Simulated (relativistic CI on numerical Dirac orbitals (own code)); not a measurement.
Level scheme of Ra⁷⁷⁺

Computed by Dirac-Coulomb-Breit CI, KLI orbitals optimised for each configuration, QED by a radiative potential, unscaled Slater integrals (own radial code, finite nucleus).

Configurations in the expansion (outside the closed core [Ne]): 3s, 3p, 3d, 4s, 4p, 4d, 4f, 5s, 5p, 5d, 5f, 5g, 6s, 6p, 6d, 7s, 7p. Levels of other configurations are missing.

The lowest level is 3s 2S_1/2, with 100 % of that term; Hund's rules for 3s give 2S with J = 1/2, in agreement.

| No. | Configuration | Term | J | E (Ry) | % | Landé g |
| --- | --- | --- | --- | --- | --- | --- |
| 1 | 3s | 2S | 1/2 | 0.000 | 100 | 1.973 |
| 2 | 3p | 2P° | 1/2 | 15.597 | 100 | 0.637 |
| 3 | 3p | 2P° | 3/2 | 79.055 | 100 | 1.313 |
| 4 | 3d | 2D | 3/2 | 96.055 | 100 | 0.779 |
| 5 | 3d | 2D | 5/2 | 109.864 | 100 | 1.181 |
| 6 | 4s | 2S | 1/2 | 367.057 | 100 | 1.986 |
| 7 | 4p | 2P° | 1/2 | 373.453 | 100 | 0.650 |
| 8 | 4p | 2P° | 3/2 | 399.446 | 100 | 1.322 |
| 9 | 4d | 2D | 3/2 | 405.886 | 100 | 0.788 |
| 10 | 4d | 2D | 5/2 | 411.850 | 100 | 1.190 |
| 11 | 4f | 2F° | 5/2 | 415.098 | 100 | 0.846 |
| 12 | 4f | 2F° | 7/2 | 417.737 | 100 | 1.133 |
| 13 | 5s | 2S | 1/2 | 529.633 | 100 | 1.992 |
| 14 | 5p | 2P° | 1/2 | 532.825 | 100 | 0.656 |
| 15 | 5p | 2P° | 3/2 | 545.875 | 100 | 1.327 |
| 16 | 5d | 2D | 3/2 | 549.022 | 100 | 0.792 |
| 17 | 5d | 2D | 5/2 | 552.095 | 100 | 1.194 |
| 18 | 5f | 2F° | 5/2 | 553.712 | 100 | 0.850 |
| 19 | 5f | 2F° | 7/2 | 555.070 | 100 | 1.137 |
| 20 | 5g | 2G | 7/2 | 555.290 | 100 | 0.882 |
| 21 | 5g | 2G | 9/2 | 556.091 | 100 | 1.105 |
| 22 | 6s | 2S | 1/2 | 615.427 | 100 | 1.996 |
| 23 | 6p | 2P° | 1/2 | 617.238 | 100 | 0.659 |
| 24 | 6p | 2P° | 3/2 | 624.684 | 100 | 1.329 |
| 25 | 6d | 2D | 3/2 | 626.459 | 100 | 0.795 |
| 26 | 6d | 2D | 5/2 | 628.239 | 100 | 1.196 |
| 27 | 7s | 2S | 1/2 | 666.103 | 100 | 1.997 |
| 28 | 7p | 2P° | 1/2 | 667.227 | 100 | 0.661 |
| 29 | 7p | 2P° | 3/2 | 671.866 | 100 | 1.330 |

Energies count from the lowest computed level; ° marks odd parity.

The mean weight of the leading LS term, summed over parents, in these 29 levels is 100 %, and that of the leading jj configuration (from the same eigenvectors) 100 %.

At this charge energies of transitions that change n are usually good to better than 1 %, and those within a shell (Δn = 0) to a few per cent.

The run behind this took 0.74 s (wall time) on one thread (processor not recorded).
